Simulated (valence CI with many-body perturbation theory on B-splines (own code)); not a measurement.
# E1 line list for Lv¹¹⁰⁺

Level of theory: valence CI with perturbative core correlation (CI+MBPT): four valence electrons over a frozen Dirac-Fock core [He], a basis of 11 s, 11 p, 10 d, 8 f, 5 g, 2 h functions for each j, with the one-electron correlation potential Σ1 (screened to all orders), the two-electron term Σ2, the three-electron term Σ3, Breit, model QED; selected single and double excitations, second order for the rest, scaled by the run's own slope (own B-spline code, finite nucleus).

The last digits are not significant, and no measured levels were compared; by estimate large intervals hold to a few tenths of a per cent, small ones and those within an open d or f shell to about a per cent. Among the levels kept, up to 1700 cm⁻¹ of a level comes from second order outside the variational space, and about a tenth of that is noise between levels of different J, which matters for small intervals. The start configuration was taken from a lighter ion of the sequence.

Lines 1 to 50 of 471 in falling wavelength, among levels below 47380 eV, chosen from the strongest by gf and those to the six lowest levels. Wavelengths and rates use the calculated energies. Electric multipoles are in the length gauge with retardation, E1 and E2 with the static RPA response of the core. Weak lines are less certain than strong ones. Lines between different terms over intervals too small for the method are left out, as are lines whose strength nearly cancels. The highest levels of a list are the least certain.

Levels are named by their leading jj configuration (3d3/2^4 stands for four electrons in 3d with j = 3/2), which in mixed levels can hold well under half, so a name can repeat and another be missing. Letters in brackets count levels of one name in rising energy.

```
λ vac (Å)                       Upper                   Lower   A (s⁻¹)  log gf  Branch %
    480.1      (2s 2p1/2^2 4p1/2) J=1     (2s 2p1/2^2 4s) J=0  5.61e+07   -2.24       0.0
    304.4      (2s 2p1/2^2 3p1/2) J=1     (2s 2p1/2^2 3s) J=0  4.84e+07   -2.70       0.0
    289.6      (2s^2 2p1/2 4d3/2) J=2  (2s^2 2p1/2 4p3/2) J=2  1.50e+08   -2.03       0.0
    279.2      (2s^2 2p1/2 4p1/2) J=1     (2s^2 2p1/2 4s) J=1  5.74e+08   -1.70       0.0
    278.4      (2s^2 2p1/2 4d3/2) J=2  (2s^2 2p1/2 4p3/2) J=1  1.90e+07   -2.96       0.0
    260.7      (2s^2 2p1/2 4p1/2) J=1     (2s^2 2p1/2 4s) J=0  3.53e+08   -1.97       0.0
    241.7      (2s 2p1/2^2 4p1/2) J=0     (2s 2p1/2^2 4s) J=1  1.35e+09   -1.93       0.0
    232.5      (2s 2p1/2^2 4p1/2) J=1     (2s 2p1/2^2 4s) J=1  1.02e+09   -1.61       0.0
    230.9      (2s^2 2p1/2 4d3/2) J=1  (2s^2 2p1/2 4p3/2) J=2  5.22e+07   -2.90       0.0
    223.8      (2s^2 2p1/2 4d3/2) J=1  (2s^2 2p1/2 4p3/2) J=1  3.03e+08   -2.17       0.0
    146.9      (2s^2 2p1/2 4p1/2) J=0     (2s^2 2p1/2 4s) J=1  6.12e+09   -1.70       0.0
    128.6      (2s 2p1/2^2 3d3/2) J=2  (2s 2p1/2^2 3p3/2) J=1  4.32e+07   -3.27       0.0
    126.9      (2s 2p1/2^2 3d3/2) J=1  (2s 2p1/2^2 3p3/2) J=1  3.87e+08   -2.55       0.0
    113.5      (2s^2 2p1/2 3d3/2) J=2  (2s^2 2p1/2 3p3/2) J=1  6.42e+07   -3.21       0.0
    109.0      (2s^2 2p1/2 3d3/2) J=2  (2s^2 2p1/2 3p3/2) J=2  6.24e+08   -2.26       0.0
    107.0      (2s 2p1/2^2 3d3/2) J=2  (2s 2p1/2^2 3p3/2) J=2  6.96e+08   -2.22       0.0
    105.8      (2s 2p1/2^2 3d3/2) J=1  (2s 2p1/2^2 3p3/2) J=2  1.25e+08   -3.20       0.0
    104.4      (2s^2 2p1/2 3p1/2) J=1     (2s^2 2p1/2 3s) J=1  2.72e+09   -1.87       0.0
    104.0      (2s^2 2p1/2 3p1/2) J=1     (2s^2 2p1/2 3s) J=0  1.39e+09   -2.17       0.0
    92.61      (2s^2 2p1/2 3d3/2) J=1  (2s^2 2p1/2 3p3/2) J=1  9.18e+08   -2.45       0.0
    89.54      (2s^2 2p1/2 3d3/2) J=1  (2s^2 2p1/2 3p3/2) J=2  1.57e+08   -3.25       0.0
    85.01      (2s 2p1/2^2 3p1/2) J=1     (2s 2p1/2^2 3s) J=1  5.54e+09   -1.74       0.0
    78.16      (2s 2p1/2^2 3p1/2) J=0     (2s 2p1/2^2 3s) J=1  1.04e+10   -2.02       0.0
    48.36      (2s^2 2p1/2 3p1/2) J=0     (2s^2 2p1/2 3s) J=1  4.90e+10   -1.76       0.0
    39.53  (2s 2p1/2 2p3/2^2) J=2 [a]      (2s^2 2p3/2^2) J=2  1.57e+09   -2.73       0.0
    37.63      (2s^2 2p1/2 3d5/2) J=2  (2s 2p1/2^2 3d3/2) J=1  1.24e+07   -4.88       0.0
    37.49      (2s^2 2p1/2 3d5/2) J=3  (2s 2p1/2^2 3d3/2) J=2  7.77e+04   -6.94       0.0
    37.48      (2s^2 2p1/2 3d5/2) J=2  (2s 2p1/2^2 3d3/2) J=2  1.08e+07   -4.95       0.0
    36.07      (2s 2p1/2 2p3/2^2) J=3      (2s^2 2p3/2^2) J=2  6.44e+09   -2.06       0.0
    35.37      (2s 2p1/2^2 3p1/2) J=1  (2s^2 2p1/2 3p1/2) J=0  8.46e+09   -2.32       0.0
    32.45         (2p1/2 2p3/2^3) J=1        (2s 2p3/2^3) J=1  2.93e+09   -2.86       0.0
    31.96         (2p1/2 2p3/2^3) J=2        (2s 2p3/2^3) J=1  9.19e+09   -2.15       0.0
    29.26      (2s 2p1/2^2 4p1/2) J=1  (2s^2 2p1/2 4p1/2) J=0  8.40e+09   -2.49       0.0
    28.88  (2s 2p1/2 2p3/2^2) J=1 [a]      (2s^2 2p3/2^2) J=0  6.13e+09   -2.64       0.0
    28.76  (2s 2p1/2 2p3/2^2) J=1 [b]      (2s^2 2p3/2^2) J=0  6.41e+09   -2.62       0.0
    28.08      (2s 2p1/2^2 3d3/2) J=2  (2s^2 2p1/2 3d3/2) J=1  1.30e+10   -2.11       0.0
    28.00      (2s 2p1/2^2 3d3/2) J=1  (2s^2 2p1/2 3d3/2) J=1  2.67e+09   -3.03       0.0
    27.64      (2s 2p1/2^2 3d5/2) J=3  (2s^2 2p1/2 3d5/2) J=2  2.00e+10   -1.80       0.0
    27.63      (2s 2p1/2^2 3d5/2) J=3  (2s^2 2p1/2 3d5/2) J=3  1.21e+10   -2.01       0.0
    27.26         (2s 2p1/2^2 4s) J=1     (2s^2 2p1/2 4s) J=1  1.64e+10   -2.26       0.0
    27.07         (2s 2p1/2^2 4s) J=1     (2s^2 2p1/2 4s) J=0  3.88e+09   -2.89       0.0
    26.98      (2s 2p1/2^2 3p3/2) J=2  (2s^2 2p1/2 3p3/2) J=1  1.16e+10   -2.20       0.0
    26.89         (2s 2p1/2^2 3s) J=1     (2s^2 2p1/2 3s) J=1  1.85e+10   -2.22       0.0
    26.87         (2s 2p1/2^2 3s) J=1     (2s^2 2p1/2 3s) J=0  4.46e+09   -2.84       0.0
    26.85      (2s 2p1/2^2 4p1/2) J=0  (2s^2 2p1/2 4p1/2) J=1  4.48e+10   -2.32       0.0
    26.73      (2s 2p1/2^2 4p1/2) J=1  (2s^2 2p1/2 4p1/2) J=1  1.81e+10   -2.23       0.0
    26.71      (2s 2p1/2^2 3p3/2) J=2  (2s^2 2p1/2 3p3/2) J=2  1.40e+10   -2.13       0.0
    26.59      (2s 2p1/2^2 3d3/2) J=2  (2s^2 2p1/2 3d3/2) J=2  1.45e+10   -2.11       0.0
    26.52      (2s 2p1/2^2 3d3/2) J=1  (2s^2 2p1/2 3d3/2) J=2  2.76e+10   -2.06       0.0
    26.18      (2s 2p1/2^2 3d5/2) J=2  (2s^2 2p1/2 3d5/2) J=2  5.81e+09   -2.53       0.0
```

How does gf follow from A for the line at 27.26 Å?

gf = 1.4992 × (2J+1)_upper × A / σ², with σ = 3668704 cm⁻¹ and 2J+1 = 3: gf = 0.00549.

The calculation behind this needed 72 s of wall time on one thread of Intel Xeon 6975P-C (Granite Rapids). The host was shared with other jobs.
